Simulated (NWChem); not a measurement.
System: Al2H6O2; SMILES of its parts [OH][AlH2].[OH][AlH2]

```xyz
10

Al     0.0000    -1.4265     0.0000
Al     0.0000     1.4265     0.0000
O      1.2295     0.0000     0.0797
H      2.0079     0.0000    -0.4951
H     -0.2036    -2.1867     1.3796
H      0.2036    -2.1867    -1.3796
O     -1.2295     0.0000    -0.0797
H     -2.0079     0.0000     0.4951
H     -0.2036     2.1867     1.3796
H      0.2036     2.1867    -1.3796
```
Atoms are numbered in this order, from 1.

Program: NWChem. The geometry was optimised at B3LYP/6-31G* (spherical d). Total energies compare along this basis series because the functional is fixed.

| level | basis functions | energy (Ha) | highest occupied level (eV) | orbital gap (eV) |
|---|---|---|---|---|
| PBE/def2-SVP | 94 | -638.3428 | [?] | [?] |
| PBE/def2-SVPD | 142 | -638.3614 | -6.61 | 5.19 |
| PBE/def2-TZVP | 172 | -638.7016 | -6.61 | 5.23 |
| PBE/def2-TZVPP | 230 | -638.7055 | -6.61 | 5.23 |

**Question.** What belongs in the gaps?

**Answer.** 
- PBE/def2-SVP, highest occupied level (eV): -6.53
- PBE/def2-SVP, orbital gap (eV): 5.44
